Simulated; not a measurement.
Results of a calculation; reference values are marked as such.
Neutral radon, configuration [Rn] (the NIST ground configuration).

Level of theory: scalar-relativistic Kohn-Sham, PBE, spin-polarised, spherical densities, point nucleus (a radial shooting solver on a logarithmic mesh with Libxc functionals).

Energy parts (Ry):
total: -47113.1949
kinetic: 54073.0654
electron-nucleus: -118251.2877
Hartree: 17904.1487
exchange-correlation: -839.1213

Orbitals (lengths in bohr, moments of r in powers of bohr; <r^-3> diverges for s and p1/2; r(max) is where P^2 peaks):
[
 {"orbital": "1s", "occ.": "2", "eigenvalue (Ry)": "-7250.849", "<r^2>": "0.0003147", "<r>": "0.01503", "<r^-3>": "-", "r(max)": "0.009115"},
 {"orbital": "2s", "occ.": "2", "eigenvalue (Ry)": "-1320.329", "<r^2>": "0.004747", "<r>": "0.06322", "<r^-3>": "-", "r(max)": "0.05338"},
 {"orbital": "2p", "occ.": "6", "eigenvalue (Ry)": "-1119.042", "<r^2>": "0.004119", "<r>": "0.05800", "<r^-3>": "35870", "r(max)": "0.04490"},
 {"orbital": "3s", "occ.": "2", "eigenvalue (Ry)": "-323.8099", "<r^2>": "0.03045", "<r>": "0.1631", "<r^-3>": "-", "r(max)": "0.1507"},
 {"orbital": "3p", "occ.": "6", "eigenvalue (Ry)": "-266.9204", "<r^2>": "0.03196", "<r>": "0.1660", "<r^-3>": "8475", "r(max)": "0.1519"},
 {"orbital": "3d", "occ.": "10", "eigenvalue (Ry)": "-212.5575", "<r^2>": "0.02652", "<r>": "0.1506", "<r^-3>": "995.0", "r(max)": "0.1239"},
 {"orbital": "4s", "occ.": "2", "eigenvalue (Ry)": "-77.19784", "<r^2>": "0.1434", "<r>": "0.3565", "<r^-3>": "-", "r(max)": "0.3373"},
 {"orbital": "4p", "occ.": "6", "eigenvalue (Ry)": "-58.58043", "<r^2>": "0.1654", "<r>": "0.3817", "<r^-3>": "2142", "r(max)": "0.3577"},
 {"orbital": "4d", "occ.": "10", "eigenvalue (Ry)": "-38.16964", "<r^2>": "0.1832", "<r>": "0.3987", "<r^-3>": "225.4", "r(max)": "0.3622"},
 {"orbital": "4f", "occ.": "14", "eigenvalue (Ry)": "-15.92446", "<r^2>": "0.1963", "<r>": "0.4072", "<r^-3>": "47.98", "r(max)": "0.3208"},
 {"orbital": "5s", "occ.": "2", "eigenvalue (Ry)": "-14.82070", "<r^2>": "0.6608", "<r>": "0.7687", "<r^-3>": "-", "r(max)": "0.7195"},
 {"orbital": "5p", "occ.": "6", "eigenvalue (Ry)": "-9.39172", "<r^2>": "0.8521", "<r>": "0.8707", "<r^-3>": "445.9", "r(max)": "0.8008"},
 {"orbital": "5d", "occ.": "10", "eigenvalue (Ry)": "-3.40049", "<r^2>": "1.327", "<r>": "1.077", "<r^-3>": "34.45", "r(max)": "0.9349"},
 {"orbital": "6s", "occ.": "2", "eigenvalue (Ry)": "-1.60807", "<r^2>": "3.910", "<r>": "1.863", "<r^-3>": "-", "r(max)": "1.646"},
 {"orbital": "6p", "occ.": "6", "eigenvalue (Ry)": "-0.56707", "<r^2>": "7.055", "<r>": "2.479", "<r^-3>": "47.03", "r(max)": "2.064"}
]

The highest occupied level is 6p at -7.715 eV. For comparison, the ionisation energy in NIST's Atomic Spectra Database is 10.749 eV (measured). In exact Kohn-Sham theory the highest level is minus the ionisation energy, but local and semilocal functionals leave it too shallow, through self-interaction and a potential that decays too fast; potentials with the right tail come closer. Summed over all electrons, <r^2> = 76.27 bohr^2, which gives a Langevin (diamagnetic) susceptibility term of -60.4 x 10^-6 cm^3/mol.

Beside tabulated values, note that scalar-relativistic runs lack spin-orbit coupling.

The run behind this needed 0.36 s (wall time) on one thread (processor not recorded).
